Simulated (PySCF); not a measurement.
[RaSF]− at several levels of theory

Computed with PySCF 2.14.0 (density fitting, no spin-orbit coupling) at the geometry relaxed with PBE0:

```xyz
3
[RaSF]− (singlet)
Ra   -0.1950    0.0000   -0.4074
S     2.2089    0.0000    1.0102
F    -2.1662    0.0000    0.8971
```

```json
{"level": "PBE0", "basis": "Ra CRENBL with ECP78, S def2-SVP, F def2-SVP", "state": "singlet", "HOMO (eV)": "-0.24", "gap (eV)": "1.88", "charge on Ra1 (e)": "0.35", "dipole about the centre of mass (D)": "10.33", "largest force component (eV/Å)": "0.02"}
{"level": "HF", "basis": "the same", "state": "singlet", "HOMO (eV)": "-2.00", "gap (eV)": "4.90", "charge on Ra1 (e)": "0.65", "dipole about the centre of mass (D)": "13.31", "largest force component (eV/Å)": "0.37"}
{"level": "PBE", "basis": "the same", "state": "singlet", "HOMO (eV)": "0.50", "gap (eV)": "0.71", "charge on Ra1 (e)": "0.18", "dipole about the centre of mass (D)": "8.74", "largest force component (eV/Å)": "0.24"}
```

Charges are Mulliken's, which hang on the basis. The relaxation used the grid (50, 194), these runs (75, 302) or, all-electron (x2c bases, spin-free X2C Hamiltonian), (99, 590).

Question: What does PBE0 with Ra CRENBL with ECP78, S def2-TZVP, F def2-TZVP give here?

Answer: state singlet, HOMO (eV) -0.29, gap (eV) 1.91, charge on Ra1 (e) 0.78, dipole about the centre of mass (D) 11.46, largest force component (eV/Å) 0.38. Time: 3.8 s on 2 threads of Arm Neoverse V2, on a shared host, from free ions and atoms.

In the first row's basis the gap widens with exact exchange: 0.7 eV for PBE (none); 1.9 eV for PBE0 (a fixed share); 4.9 eV for Hartree–Fock (rising or full at long range).

The gap of the closed shell is small, and it wasn't tested for a lower spin-broken solution at this geometry.

Small gap, closed shell not tested for a spin-broken solution: PBE, PBE0 (small-core/TZVP).

The highest filled level of some runs lies above zero, as often for anions with such functionals and bases.
